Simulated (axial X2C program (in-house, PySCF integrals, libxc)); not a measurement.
A run on DbSi⁻ without results

A two-component calculation with an in-house all-electron X2C program for linear molecules (integrals from PySCF).

Input and command:
```json
{"zs": [105, 14], "q": -1, "bas": ["dyall-acv3z", "dyall-av3z"], "r0": 2.65, "levels": ["PBE0", "HF", "B3LYP", "LDA", "PBE"], "nst": 3}
```
```bash
python soeom.py task.json out
```

Keys: zs atomic numbers; q charge; bas basis sets; r0 starting distance in Å; levels methods; nst determinants followed.

Outcome:

The PBE0 distance search ended without bracketing a minimum (an unconverged step or the end of its range); this says nothing on whether the molecule is bound.
